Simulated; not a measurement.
Bh2+, configuration [Rn] 5f14 6d4 7s1. Calculated with a radial shooting solver on a logarithmic mesh with Libxc functionals: Dirac Kohn-Sham, PBE, spin-unpolarised, spherical densities, finite nucleus; open shells are shared between the two j in proportion to 2j + 1; Fermi nuclear charge, rms radius 5.97 fm (estimated from 0.836 A^(1/3) + 0.57 fm). Some entries of the table are withheld. Estimate them.

| orbital | occ. | eigenvalue (eV) | <1/r> (bohr^-1) | <r> (bohr) |
|---|---|---|---|---|
| 1s1/2 | 2 | -169265.7 | 166.1 | 0.01070 |
| 2s1/2 | 2 | -33651.74 | 43.79 | 0.04394 |
| 2p1/2 | 2 | -32711.59 | 44.12 | 0.03454 |
| 2p3/2 | 4 | -24321.15 | 27.22 | 0.04705 |
| 3s1/2 | 2 | -8905.348 | 15.53 | 0.1157 |
| 3p1/2 | 2 | -8453.221 | 15.52 | 0.1074 |
| 3p3/2 | 4 | -6446.089 | 11.02 | 0.1297 |
| 3d3/2 | 4 | -5737.086 | 10.92 | 0.1108 |
| 3d5/2 | 6 | -5374.781 | 10.19 | 0.1171 |
| 4s1/2 | 2 | -2483.422 | 6.637 | 0.2487 |
| 4p1/2 | 2 | -2266.117 | 6.548 | 0.2446 |
| 4p3/2 | 4 | -1705.079 | 5.015 | 0.2859 |
| 4d3/2 | 4 | -1365.197 | 4.846 | 0.2780 |
| 4d5/2 | 6 | -1270.326 | 4.585 | 0.2894 |
| 4f5/2 | 6 | -823.0519 | 4.362 | (1) |
| 4f7/2 | 8 | -795.7056 | 4.265 | (2) |
| 5s1/2 | 2 | -622.2737 | 3.047 | 0.4974 |
| 5p1/2 | 2 | -528.0654 | (3) | 0.5080 |
| 5p3/2 | 4 | -373.9213 | (4) | 0.5920 |
| 5d3/2 | 4 | -236.4449 | 2.134 | 0.6345 |
| 5d5/2 | 6 | -214.1143 | 2.026 | 0.6613 |
| 6s1/2 | 2 | -115.3922 | 1.307 | 1.055 |
| 6p1/2 | 2 | -84.2470 | 1.189 | 1.145 |
| 5f5/2 | 6 | -56.6651 | 1.597 | 0.8205 |
| 6p3/2 | 4 | -56.3977 | 0.9342 | 1.393 |
| 5f7/2 | 8 | -52.5756 | 1.553 | 0.8424 |
| 6d3/2 | 1.6 | -22.8013 | 0.6714 | 1.905 |
| 7s1/2 | 1 | -22.7741 | 0.4933 | 2.582 |
| 6d5/2 | 2.4 | -20.8053 | 0.6280 | 2.025 |

Answer. 
(1) 4f5/2 <r> (bohr): 0.2696
(2) 4f7/2 <r> (bohr): 0.2749
(3) 5p1/2 <1/r> (bohr^-1): 2.941
(4) 5p3/2 <1/r> (bohr^-1): 2.345

Timing: the calculation behind this took 0.27 s on one thread (processor not recorded).
